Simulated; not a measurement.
The numbers below are computed, except where a source is named.
How relativity changes the ionisation of the einsteinium ion Es+ ([Rn] 5f11 7s1) to Es2+ ([Rn] 5f11). Spin-unpolarised spherical Kohn-Sham, PBE, point nucleus unless stated (finite: rms radius 5.8505 fm), a radial shooting solver on a logarithmic mesh with Libxc functionals. A level marked "c x" has the speed of light scaled by that factor and shares open shells by 2j + 1; other Dirac levels either fill j = l - 1/2 first or share by 2j + 1.

| level | E(Es+) (hartree) | E(Es2+) (hartree) | IE (eV) | HOMO | <r> HOMO (bohr) |
|---|---|---|---|---|---|
| non-rel. | -30549.5252 | -30549.1467 | 10.299 | 7s | 4.203 |
| scalar-rel. | -33830.7815 | -33830.3228 | 12.479 | 7s | 3.535 |
| scalar-rel., finite nucleus | -33794.2774 | -33793.8198 | 12.452 | 7s | 3.542 |
| Dirac, 2j+1 shares | -34006.8065 | -34006.3473 | 12.495 | 7s1/2 | 3.538 |
| Dirac, low j first | -34006.8906 | -34006.4319 | 12.483 | 7s1/2 | 3.540 |
| Dirac, 2j+1 shares, finite nucleus | -33969.3449 | -33968.8867 | 12.467 | 7s1/2 | 3.544 |
| Dirac, c x 1.5 | -31818.9514 | -31818.5472 | 10.999 | 7s1/2 | 3.954 |
| Dirac, c x 2 | -31226.1142 | -31225.7226 | 10.658 | 7s1/2 | 4.070 |
| Dirac, c x 100 | -30549.7794 | -30549.4009 | 10.299 | 7s1/2 | 4.203 |

NIST Atomic Spectra Database: 12.2 eV (semi-empirical). The relativistic part of the total energy of Es+ is -3420 hartree (Dirac, 2j+1 shares, finite nucleus), 11 % of the non-relativistic value. Spin polarisation and multiplet splitting of open shells are left out at every level.

Beside tabulated values, note that relativity, absent from the non-relativistic runs, is large for the heavy elements, and spin-unpolarised runs miss the spin-polarisation part of the exchange energy of open shells, and scalar-relativistic runs lack spin-orbit coupling.

Time and hardware: 18 timed runs behind this needed 0.14 to 0.22 s of wall time each (median 0.2 s), on one thread (processor not recorded).
